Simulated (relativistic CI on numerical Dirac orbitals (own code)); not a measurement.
# Electric-dipole lines of Fm29+

Computed by Dirac-Coulomb-Breit CI, orbitals from a KLI potential per configuration, QED by a radiative potential, unscaled Slater integrals (own radial code, finite nucleus).

CI space (outside the closed core [Kr] 4d10 4f14): 5s²5p⁶5d³, 5s²5p⁶5d²5f, 5s²5p⁵5d⁴, 5s²5p⁶5d²6s, 5s²5p⁶5d²5g, 5s5p⁶5d⁴, 5s²5p⁵5d³5f, 5s²5p⁶5d²6p, 5s²5p⁶5d5f6s, 5s²5p⁵5d³5g, 5s5p⁶5d³5f, 5s²5p⁶5d6s6p, 5s²5p⁶5d²6d, 5s²5p⁵5d³6s, 5s²5p⁶5d5f5g, 5s5p⁶5d³5g, 5s²5p⁶5d²6f, 5s²5p⁶5d²7s, 5s²5p⁶5d5g6p, 5s²5p⁶5d²7p, 5s²5p⁶5d²6g, 5s²5p⁶5d²7d, 5s5p⁶5d²5f6s, 5s²5p⁶5d5f², 5s²5p⁶5f³, 5s²5p⁶5f²6s, 5s²5p⁶5f²5g, 5s²5p⁵5d5f³, 5s²5p⁶5d6s², 5s²5p⁶5f6s², 5s²5p⁶5g6s², 5s²5p⁵5d5f6s², 5s²5p⁶5d6p², 5s²5p⁶5f6p², 5s²5p⁶6s6p², 5s²5p⁶5g6p², 5s²5p⁵5d5f6p². Double excitations out of closed p, d and f shells are left out; levels of such configurations are missing from the list, as are those of other unlisted configurations, and high levels can miss mixing partners. These lack a partner that the ground configuration has and come out too high: 5s²5p⁶5d²6p, 5s²5p⁵5d³5g, 5s5p⁶5d³5f, 5s²5p⁶5d²6d, 5s²5p⁵5d³6s.

```csv
λ vac (Å),Lower,Upper,A (s⁻¹),E lower (eV),E upper (eV)
47.416,5s²5p⁶5d³ ²H9/2 [5],5s²5p⁵5d⁴ ²F°7/2 [258],2.71e+12,19.552,281.033
48.101,5s²5p⁶5d³ ²H11/2 [13],5s²5p⁵5d⁴ ²H°11/2 [288],3.14e+12,39.804,297.562
48.219,5s²5p⁶5d³ ⁴F3/2 [1],5s²5p⁵5d⁴ ⁴D°1/2 [237],6.07e+12,0.000,257.129
48.530,5s²5p⁶5d³ ²G9/2 [17],5s²5p⁵5d⁴ ²H°11/2 [344],3.94e+12,56.405,311.887
48.537,5s²5p⁶5d³ ²G9/2 [17],5s²5p⁵5d⁴ ⁴F°9/2 [343],3.62e+12,56.405,311.850
49.551,5s²5p⁶5d³ ²G7/2 [4],5s²5p⁵5d⁴ ²G°7/2 [250],1.90e+12,19.498,269.714
49.566,5s²5p⁶5d³ ²H9/2 [5],5s²5p⁵5d⁴ ²H°9/2 [249],3.11e+12,19.552,269.689
62.623,5s²5p⁶5d³ ²G7/2 [4],5s²5p⁶5d²5f ²H°9/2 [190],2.78e+12,19.498,217.482
62.643,5s²5p⁶5d³ ⁴F3/2 [1],5s²5p⁶5d²5f ²F°5/2 [135],3.73e+12,0.000,197.923
62.797,5s²5p⁶5d³ ²H9/2 [5],5s²5p⁶5d²5f ²I°11/2 [187],3.92e+12,19.552,216.988
62.826,5s²5p⁶5d³ ⁴F5/2 [2],5s²5p⁶5d²5f ⁴D°7/2 [179],9.86e+11,16.634,213.978
62.923,5s²5p⁶5d³ ⁴F5/2 [2],5s²5p⁶5d²5f ⁴G°5/2 [178],1.72e+12,16.634,213.677
63.654,5s²5p⁶5d³ ⁴F3/2 [1],5s²5p⁶5d²5f ²D°3/2 [126],2.83e+12,0.000,194.778
64.052,5s²5p⁶5d³ ²D5/2 [7],5s²5p⁶5d²5f ²F°7/2 [194],1.61e+12,25.913,219.482
64.539,5s²5p⁶5d³ ²H11/2 [13],5s²5p⁶5d²5f ²I°13/2 [219],2.92e+12,39.804,231.913
64.539,5s²5p⁶5d³ ⁴F7/2 [8],5s²5p⁶5d²5f ⁴G°9/2 [208],1.62e+12,35.861,227.967
64.754,5s²5p⁶5d³ ⁴F9/2 [9],5s²5p⁶5d²5f ⁴G°11/2 [210],1.84e+12,37.201,228.670
64.893,5s²5p⁶5d³ ²F7/2 [15],5s²5p⁶5d²5f ²G°9/2 [220],1.85e+12,42.121,233.180
67.268,5s²5p⁶5d³ ²H9/2 [5],5s²5p⁶5d²5f ²G°9/2 [155],1.06e+12,19.552,203.867
69.385,5s²5p⁶5d³ ²G9/2 [17],5s²5p⁶5d²5f ²H°11/2 [224],1.65e+12,56.405,235.096
```

Terms are leading LS components. Brackets give the number of a level in order of energy, since labels repeat. The list gives strong lines, with weight on those to low levels, without lines whose two gauges differ by over a factor of 2.5, among the lowest 400 of 9538 levels, so that lines to higher ones, which can be the strongest, are missing. Levels whose partners in the same complex of configurations lie outside the list can be far off, and so can their lines. Rates are taken at the computed energies, electric ones in the length gauge.

At this charge energies of transitions that change n are usually good to better than 1 %, and those within a shell (Δn = 0) to a few per cent. Terms inside the open d or f shell come out 10 to 20 % too wide with unscaled integrals.

LS names give the leading component of a level, which can be under half, so a name can repeat, a term be missing and a line seem to break the LS rules.

Run time: the calculation behind this took 9.6 s of wall time on one thread of Intel Xeon 6975P-C (Granite Rapids). The host was shared, so the time is rough.
